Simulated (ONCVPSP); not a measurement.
astatine (At): ONCV pseudisation with PBEsol, fully relativistic reference atom.

| Quantity | Value |
| --- | --- |
| Element | astatine |
| Generator | ONCVPSP 4.0.1 |
| Type | optimised norm-conserving Vanderbilt (ONCV) |
| Functional | PBEsol |
| Relativity | fully relativistic |
| Frozen core | [Xe] 4f14 5d10 |
| Valence charge | 7 |
| Reference configuration | 6s2 6p4 (charge +1) |
| Partial waves | 6s: rc 1.45 bohr, ncon 5, nbas 9, qcut 5.8 1/bohr, 1 projector; 6p: rc 1.65 bohr, ncon 4, nbas 9, qcut 4.4 1/bohr, 3 projectors, debl 2.3 Ha |
| Local potential | polynomial inside 1.15 bohr (lpopt 5, dvloc0 -1 Ha) |
| Core correction | polynomial model core, fcfact 0.7 |

Open shells are filled in proportion to 2j + 1.

All-electron outer shells of the reference configuration (PBEsol, scalar-relativistic, ld1.x):

```csv
shell,level (eV),outermost node (bohr),outermost maximum (bohr)
5p,-125.79,0.46,0.81
5d,-48.57,0.49,0.97
6s,-27.95,0.93,1.70
6p,-14.51,1.07,2.13
```

(1) Is a potential produced?

## Answers

(1) No. ONCVPSP 4.0.1 stopped with "optimize: ERROR ps0norm > uunorm, code will stop": the continuity conditions at rc already need more norm inside rc than the all-electron wave has, so norm conservation cannot be met. It happened in the s channel.

The ONCVPSP run behind this lasted 0.31 s of wall time on one thread (processor not recorded).
